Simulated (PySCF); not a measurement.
# Calculated NMR parameters of CC#CC1=CC(OC)=CC1

```yaml
Formula: C9H10O
SMILES: CC#CC1=CC(OC)=CC1
InChI: InChI=1S/C9H10O/c1-3-4-8-5-6-9(7-8)10-2/h6-7H,5H2,1-2H3
Point_group_of_the_computed_structure: C1
Degrees_of_unsaturation: 5
Carbon_signals: 9
Proton_signals: 5
```

Molfile (atoms numbered from 1):
```
C9H10O
     RDKit          3D

 20 20  0  0  0  0  0  0  0  0999 V2000
    4.8919    0.2441   -0.3720 C   0  0  0  0  0  0  0  0  0  0  0  0
    3.4492    0.1051   -0.4591 C   0  0  0  0  0  0  0  0  0  0  0  0
    2.2387   -0.0029   -0.5224 C   0  0  0  0  0  0  0  0  0  0  0  0
    0.8357   -0.1517   -0.6291 C   0  0  0  0  0  0  0  0  0  0  0  0
   -0.1219    0.3432    0.1987 C   0  0  0  0  0  0  0  0  0  0  0  0
   -1.4293   -0.0602   -0.3013 C   0  0  0  0  0  0  0  0  0  0  0  0
   -2.5281    0.3198    0.3632 O   0  0  0  0  0  0  0  0  0  0  0  0
   -3.7517   -0.0983   -0.1751 C   0  0  0  0  0  0  0  0  0  0  0  0
   -1.2954   -0.8021   -1.4327 C   0  0  0  0  0  0  0  0  0  0  0  0
    0.1619   -0.9228   -1.7364 C   0  0  0  0  0  0  0  0  0  0  0  0
    5.2013    0.5457    0.6409 H   0  0  0  0  0  0  0  0  0  0  0  0
    5.3998   -0.7041   -0.6097 H   0  0  0  0  0  0  0  0  0  0  0  0
    5.2638    1.0063   -1.0757 H   0  0  0  0  0  0  0  0  0  0  0  0
    0.0336    0.9451    1.0935 H   0  0  0  0  0  0  0  0  0  0  0  0
   -4.5436    0.2929    0.4758 H   0  0  0  0  0  0  0  0  0  0  0  0
   -3.8941    0.2932   -1.1981 H   0  0  0  0  0  0  0  0  0  0  0  0
   -3.8190   -1.2003   -0.2094 H   0  0  0  0  0  0  0  0  0  0  0  0
   -2.0860   -1.2450   -2.0350 H   0  0  0  0  0  0  0  0  0  0  0  0
    0.5136   -1.9704   -1.7474 H   0  0  0  0  0  0  0  0  0  0  0  0
    0.4329   -0.5015   -2.7214 H   0  0  0  0  0  0  0  0  0  0  0  0
  1  2  1  0
  2  3  3  0
  3  4  1  0
  4  5  2  0
  5  6  1  0
  6  7  1  0
  7  8  1  0
  6  9  2  0
  9 10  1  0
 10  4  1  0
  1 11  1  0
  1 12  1  0
  1 13  1  0
  5 14  1  0
  8 15  1  0
  8 16  1  0
  8 17  1  0
  9 18  1  0
 10 19  1  0
 10 20  1  0
M  END
```

- shielding tensors at PBE0/pcSseg-1 (GIAO)
- geometry: PBE0-D3(BJ)/def2-SVP
- program: PySCF
- non-relativistic, isolated molecule, one computed conformer, rapidly exchanging positions averaged

Chemical shifts δ = σref − σ; TMS for 1H (σ = 31.27 ppm), 13C (σ = 184.41 ppm); 17O (σ = 334.56 ppm) vs H2O, all at this level.

```tsv
carbon	δC, type	δH (multiplicity)	HMBC from (2–3 bonds)	span of the C tensor (ppm)
C1	6.0, CH3	2.11 (s)	–	23
C2	99.6, C	–	H11/H12/H13	190
C3	82.1, C	–	H14, H19/H20, H11/H12/H13	270
C4	136.9, C	–	H14, H18, H19/H20	201
C5	143.0, CH	6.59 (s)	H18, H19/H20	193
C6	169.9, C	–	H14, H18, H15/H16/H17, H19/H20	150
C8	55.8, CH3	3.58 (s)	–	79
C9	98.9, CH	4.86 (t)	H14, H19/H20	145
C10	45.4, CH2	2.97 (m)	H14, H18	28
```

Other nuclei:
```
atoms  nucleus   environment  δ (ppm)  σ (ppm)
   O7      17O  ether oxygen    106.6    228.0
```

1. Carbon types of the structure: 4 × C, 2 × CH, 1 × CH2, 2 × CH3, which accounts for all hydrogens.
2. δC 169.9: alkene carbon bearing oxygen; an sp2 carbon further deshielded by the attached heteroatom.
3. δC 143.0: alkene CH; as expected for a trigonal carbon in a double bond.
4. δC 136.9: fully substituted alkene carbon; an sp2 carbon of a C=C bond.
5. δC 99.6, 82.1: alkyne carbon; the triple bond shields along its axis, which puts it between sp3 and sp2 carbons.
6. δC 98.9: β carbon of an enol-ether or enamine type C=C; the O or N lone pair pushes π density onto this β carbon and shields it.

Shifts are as computed. Against solution values, carbons near 30 ppm lie about +2 ppm off and those near 130 ppm about +5 ppm. Of 1211 compounds with measured shifts, 218 miss one by over three times the rms of a fit or turn the order of signals round; such compounds aren't used in these exercises. Experimental scales use liquid or dissolved standards, which lie at an offset from isolated H2O (liquid H2O: subtract about 36 ppm). No couplings were computed; multiplicities are counted from neighbouring protons, with m where these are inequivalent, close in shift, in a saturated or five-membered ring or joined by F or P, and br s for small geminal =CH2 splittings.

Timing: the PBE0/pcSseg-1 NMR shielding run behind this (20 atoms in its input) took 64 s on one thread (processor not recorded).
